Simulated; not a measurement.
Reactions of C4H7ClO, SMILES `CC(O)=C(C)Cl`.

Calculated with an electronic-structure code (gas phase, PBE0-D4/def2-TZVP geometries, no zero-point term in ΔE). CCSD(T)/CBS adds triple-zeta CCSD(T) − MP2 to the extrapolated MP2 energy (def2 sets, frozen cores). This one scheme is used for every species. Double bonds are as drawn, so ΔE can hold a change between cis and trans. Functionals use def2-TZVPP. Triplets are unrestricted, without spin–orbit coupling. For Ge outer-core shells are correlated without core-valence functions, which leaves a few kJ/mol of doubt a bond. Scalar relativity is left out up to krypton. One conformer a species, not always the lowest.

| reaction | CCSD(T)/CBS(def2) (kcal/mol) |
| --- | --- |
| `C/C(O)=C(\C)Cl` + `[AlH2][CH2][GeH3]` → `[CH3][AlH][CH2][GeH3]` + `C/C(O)=C/Cl` | ? |
| `C/C(O)=C(\C)Cl` → `C=CC(Cl)OC` | 18.7 |
| `C/C(O)=C(\C)Cl` + `[NH2][AlH][CH2][SiH3]` → `C[CH]([SiH3])[AlH][NH2]` + `C/C(Cl)=C\O` | ? |
| `C/C(O)=C(\C)Cl` + H₂ → `C/C(Cl)=C\O` + CH₄ | -7.7 |
| `C/C(O)=C(\C)Cl` + H–F → `C/C(F)=C(/C)Cl` + H₂O | 5.5 |
| `C/C(O)=C(\C)Cl` → `[CH2]` (triplet) + `C/C(O)=C/Cl` | 106.4 |
| `C/C(O)=C(\C)Cl` → `C/C(O)=C/CCl` | 3.8 |
| `C/C(O)=C(\C)Cl` → `C/C(Cl)=C/CO` | 8.8 |

Fill in the missing values. (An estimate is asked.)

The program gave: `C/C(O)=C(\C)Cl` + `[AlH2][CH2][GeH3]` → `[CH3][AlH][CH2][GeH3]` + `C/C(O)=C/Cl`: -8.5 kcal/mol; `C/C(O)=C(\C)Cl` + `[NH2][AlH][CH2][SiH3]` → `C[CH]([SiH3])[AlH][NH2]` + `C/C(Cl)=C\O`: +13.8 kcal/mol.

Largest T1 diagnostic: 0.012, for `C/C(O)=C/Cl`.

Wall times of runs on species here (2 to 15 atoms): PBE0-D4/def2-TZVP vibrational analysis (9 runs), 0.15 s to 2.4 min each on 2 to 4 threads; PBE0-D4/def2-TZVP relaxation (16 runs), 0.15 s to 1.9 min each on 2 to 4 threads, plus one NVIDIA H100 GPU for 4 of the runs. They ran on various AMD EPYC, Arm Neoverse and Intel Xeon processors (where recorded). Some hosts and some GPUs were shared, and the program was a development build.
